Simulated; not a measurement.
Values are calculated unless marked as measured or tabulated.
All-electron atom: Np10+ in [Xe] 4f14 5d10 6s1 6p(1/2: 2, 3/2: 2) (not the ground configuration). Level of theory: Dirac Kohn-Sham, BLYP, spin-unpolarised, spherical densities, finite nucleus; Fermi nuclear charge, rms radius 5.7436 fm (a radial shooting solver on a logarithmic mesh with Libxc functionals).

Normalised radial functions P(r) = r R(r) (large component), r in bohr:

| r | 5p1/2 | 5d3/2 | 6s1/2 |
|---|---|---|---|
| 0.0007179 | 0.0205 | 0.0000 | 0.0640 |
| 0.0009576 | 0.0266 | 0.0001 | 0.0770 |
| 0.001277 | 0.0347 | 0.0001 | 0.0917 |
| 0.001703 | 0.0455 | 0.0003 | 0.1076 |
| 0.002272 | 0.0603 | 0.0005 | 0.1239 |
| 0.00303 | 0.0805 | 0.0009 | 0.1389 |
| 0.004042 | 0.1081 | 0.0018 | 0.1496 |
| 0.00539 | 0.1455 | 0.0035 | 0.1518 |
| 0.00719 | 0.1948 | 0.0068 | 0.1397 |
| 0.009589 | 0.2565 | 0.0134 | 0.1065 |
| 0.01279 | 0.3271 | 0.0261 | 0.0469 |
| 0.01706 | 0.3943 | 0.0500 | -0.0387 |
| 0.02275 | 0.4316 | 0.0927 | -0.1368 |
| 0.03035 | 0.3962 | 0.1635 | -0.2135 |
| 0.04047 | 0.2396 | 0.2683 | -0.2168 |
| 0.05398 | -0.0545 | 0.3966 | -0.1009 |
| 0.072 | -0.4064 | 0.5007 | 0.1168 |
| 0.09603 | -0.5994 | 0.4850 | 0.3024 |
| 0.1281 | -0.3766 | 0.2437 | 0.2513 |
| 0.1708 | 0.2624 | -0.2180 | -0.0935 |
| 0.2278 | 0.8185 | -0.6538 | -0.4242 |
| 0.3039 | 0.6126 | -0.6567 | -0.2778 |
| 0.4053 | -0.3840 | -0.0466 | 0.3162 |
| 0.5406 | -1.3131 | 0.8159 | 0.6396 |
| 0.721 | -1.3912 | 1.2869 | 0.1361 |
| 0.9616 | -0.8075 | 1.0914 | -0.7442 |
| 1.283 | -0.2657 | 0.5698 | -1.0900 |
| 1.711 | -0.0457 | 0.1769 | -0.7275 |
| 2.282 | -0.0035 | 0.0289 | -0.2481 |
| 3.043 | -0.0001 | 0.0021 | -0.0396 |
| 4.059 | 0.0000 | 0.0000 | -0.0024 |

5p1/2: eigenvalue -410.41 eV, 3 radial nodes at r = 0.0516, 0.154, 0.368 bohr, <r> = 0.674 bohr, 90 % of the charge inside 0.956 bohr. 5d3/2: eigenvalue -255.69 eV, 2 radial nodes at r = 0.151, 0.412 bohr, <r> = 0.823 bohr, 90 % of the charge inside 1.19 bohr. 6s1/2: eigenvalue -180.53 eV, 5 radial nodes at r = 0.0151, 0.0623, 0.160, 0.351, 0.754 bohr, <r> = 1.30 bohr, 90 % of the charge inside 1.81 bohr.

Timing: the calculation behind this took 0.24 s of wall time on one thread (processor not recorded).
